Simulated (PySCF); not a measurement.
Al(H)(SH)2 (AlH3S2), SMILES [SH][AlH][SH]. Atoms are numbered in the order given.

```xyz
6

Al     0.0000     0.0000    -0.7466
H      0.0000     0.0000    -2.3159
S      0.0000     1.8500     0.4181
H      0.0000     2.6277    -0.6792
S      0.0000    -1.8500     0.4181
H      0.0000    -2.6277    -0.6792
```

Coordinates come from a B3LYP-D3(BJ)/def2-TZVP optimisation. Other conformers were not sampled.

All values below come from CAM-B3LYP/def2-TZVPD run with PySCF.

Mulliken values depend strongly on the basis, most of all with diffuse functions as here. ESP charges are fitted to the potential on shells at 1.4 to 2.0 van der Waals radii. Atomic charges (e):

```
atom    IAO  meta-Löwdin  Mulliken  ESP fit
----  -----  -----------  --------  -------
Al1    0.72         0.59      0.32     0.52
H2    -0.21        -0.14     -0.07    -0.19
S3    -0.36        -0.33     -0.27    -0.31
H4     0.10         0.11      0.15     0.15
S5    -0.36        -0.33     -0.27    -0.31
H6     0.10         0.11      0.15     0.15
```
